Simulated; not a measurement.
**Nudged elastic band run: CH5NOSiSn**

Input file:

```yaml
crystal:
  periodic: [false, false, false]
  atoms:
    - { symbol: O, position_ang: [-1.928561, 1.869974, 0.727218] }
    - { symbol: Si, position_ang: [-0.873582, 0.712977, 1.260372] }
    - { symbol: "N", position_ang: [-0.960353, -0.942982, 0.573143] }
    - { symbol: C, position_ang: [0.049905, -0.292714, 0.109342] }
    - { symbol: Sn, position_ang: [1.511253, -0.921231, -1.362307] }
    - { symbol: H, position_ang: [-2.772061, 1.940133, 1.185478] }
    - { symbol: H, position_ang: [-0.571058, 0.82437, 2.701244] }
    - { symbol: H, position_ang: [0.694147, -1.247728, -2.829507] }
    - { symbol: H, position_ang: [2.28604, -2.334439, -0.78627] }
    - { symbol: H, position_ang: [2.64737, 0.34044, -1.575813] }
basis:
  gaussian: { orbitals: def2-SVP }
hamiltonian:
  xc: pbe0
  dispersion: d4
neb:
  order_check: false
  images: 9
  f_tol: 0.05
  max_iterations: 30
  initial_path: idpp
  final_atoms:
    - { symbol: O, position_ang: [-2.51654632, 0.8631298, 0.78578779] }
    - { symbol: Si, position_ang: [-0.88757311, 0.98144197, 1.04563908] }
    - { symbol: "N", position_ang: [0.05876431, -0.50465872, 1.38269867] }
    - { symbol: C, position_ang: [0.25524301, -0.08265598, 0.18131374] }
    - { symbol: Sn, position_ang: [1.46497012, -0.96409278, -1.38631128] }
    - { symbol: H, position_ang: [-3.09748157, 1.0065437, 1.53959545] }
    - { symbol: H, position_ang: [-0.50664415, 2.20301619, 1.78300333] }
    - { symbol: H, position_ang: [1.2776474, -0.03007243, -2.80783419] }
    - { symbol: H, position_ang: [0.93518855, -2.57054922, -1.64314658] }
    - { symbol: H, position_ang: [3.09953174, -0.95330253, -0.87784601] }
```

Command:

```bash
$ dft run input.yaml --threads 2 --pin off --max-ram 3072MiB --backend cpu --events-out ev --progress --plain --runs-dir out
```

Output, in part (warnings, iteration lines, the closing report on the highest movable image, with atoms numbered from 0):

```
NEB end point (image 0): max|allowed force component| = 7.962e-3 eV/Å (the criterion of neb.relax_end_points is 1.000e-2)
NEB end point (image 10): max|allowed force component| = 1.289e-2 eV/Å (the criterion of neb.relax_end_points is 1.000e-2)
NEB iter   1: max|band force component| = 8.688e-1 eV/Å  barrier→ = 0.0574 eV  barrier← = 0.0573 eV  Δτ_max = 0.1269 Å  (294 SCF iters)
NEB iter   2: max|band force component| = 2.797e-1 eV/Å  barrier→ = 0.0142 eV  barrier← = 0.0141 eV  CI = image 5  Δτ_max = 0.0930 Å  (290 SCF iters)
NEB iter   3: max|band force component| = 1.522e-1 eV/Å  barrier→ = -0.0006 eV  barrier← = -0.0007 eV  CI = image 9  Δτ_max = 0.0217 Å  (279 SCF iters)
NEB iter   4: max|band force component| = 6.568e-2 eV/Å  barrier→ = -0.0009 eV  barrier← = -0.0010 eV  CI = image 9  Δτ_max = 0.0309 Å  (268 SCF iters)
NEB iter   5: max|band force component| = 3.636e-2 eV/Å  barrier→ = -0.0010 eV  barrier← = -0.0010 eV  CI = image 9  Δτ_max = 0.0000 Å  (527 SCF iters)
Total energy: -18348.70158477 eV, -674.3023460438 hartree
Atom 0 at    -2.644416     0.088420     0.857134 Å, force    -0.002544     0.010535     0.006386 eV/Å
Atom 1 at    -1.123440     0.712942     1.035138 Å, force     0.004615    -0.002484    -0.015084 eV/Å
Atom 2 at     0.242203    -0.391016     1.397550 Å, force     0.007974    -0.005261    -0.007531 eV/Å
Atom 3 at     0.265308    -0.000681     0.169425 Å, force    -0.006061     0.001139     0.017820 eV/Å
Atom 4 at     1.652928    -0.547799    -1.402356 Å, force    -0.000265    -0.000463     0.001433 eV/Å
Atom 5 at    -3.212660     0.085770     1.633713 Å, force    -0.001900    -0.004654    -0.002768 eV/Å
Atom 6 at    -1.113942     2.036022     1.691287 Å, force    -0.001608     0.001190     0.001262 eV/Å
Atom 7 at     1.006397    -0.042640    -2.903688 Å, force    -0.003172     0.000072    -0.001919 eV/Å
Atom 8 at     1.874013    -2.243785    -1.373445 Å, force     0.003094    -0.002504    -0.000176 eV/Å
Atom 9 at     3.136710     0.251567    -1.101859 Å, force    -0.000133     0.002429     0.000577 eV/Å
Dipole moment:    -0.249567     0.239419     0.025270 e Å
```

It converged. The highest image is an end point: on this band no image between the ends rises above it. Inner images lie up to 0.009 eV below the lower end, so the ends aren't the lowest states on this path.

Final band (atoms are numbered from 1 in the order of the input):

```tsv
image	path coordinate (Å)	energy (eV)	dihedral N3–C4–Sn5–H8 (°)
0	0.00	0.000	61
1	0.40	-0.001	73
2	0.79	-0.004	85
3	1.19	-0.006	97
4	1.59	-0.008	109
5	1.98	-0.009	121
6	2.38	-0.008	132
7	2.78	-0.006	144
8	3.17	-0.003	155
9	3.57	-0.001	167
10	3.93	0.000	176
```

Run time: 3.6 min on 2 threads of Intel(R) Xeon(R) Platinum 8375C CPU @ 2.90GHz (Ice Lake) (shared host), peak memory 0.3 GiB.
